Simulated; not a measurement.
The gradient vanishes at this geometry of [WO2F]+.

```xyz
4

W      0.0087     0.0150     0.5136
O      1.5386     0.0450    -0.1467
O     -0.7303     1.3549    -0.1467
F     -0.8168    -1.4149    -0.2201
```
Charge +1, spin multiplicity 1.

Question: Minimum or saddle, according to PBE0-D3(BJ)/def2-TZVP with def2 ECPs, restricted as run?

Answer: Minimum. Harmonic wavenumbers (cm⁻¹): 252, 271, 399, 778, 1069, 1123. The finite-difference Hessian keeps the D3 coordination weights fixed. Spin–orbit coupling is left out, which matters for heavy atoms.
